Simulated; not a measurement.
The numbers below are computed, except where a source is named.
Problem. All-electron atom: Sg10+ in [Hg] 5f10 6p4 7s2 (not the ground configuration). Level of theory: Dirac Kohn-Sham, SOGGA, spin-unpolarised, spherical densities, finite nucleus; open shells fill j = l - 1/2 first; Fermi nuclear charge, rms radius 5.97 fm (estimated from 0.836 A^(1/3) + 0.57 fm) (a radial shooting solver on a logarithmic mesh with Libxc functionals).

Spin-orbit splittings of the eigenvalues, e(l+1/2) - e(l-1/2), with zeta = 2 splitting/(2l+1) and mean radii in bohr:

shell  occ.  splitting (eV)  zeta (eV)  <r> j=l-1/2  <r> j=l+1/2
2p        6            7966       5311      0.03524      0.04757
3p        6            1902       1268       0.1093       0.1313
3d       10               ?          ?       0.1122       0.1184
4p        6           530.1      353.4       0.2488       0.2897
4d       10           90.41      36.16       0.2819       0.2932
4f       14           25.98      7.422       0.2735       0.2788
5p        6           146.6      97.71       0.5158       0.5968
5d       10           21.81      8.724       0.6367       0.6613
5f       10           4.419      1.263       0.7762       0.7908
6p        4           34.80      23.20        1.073        1.235

Estimate the 3d splitting.

Solution. 346.8 eV (zeta = 138.7 eV).

The run behind this needed 0.25 s of wall time on one thread of Arm Neoverse N1. The host was shared with other jobs, which can slow a run.
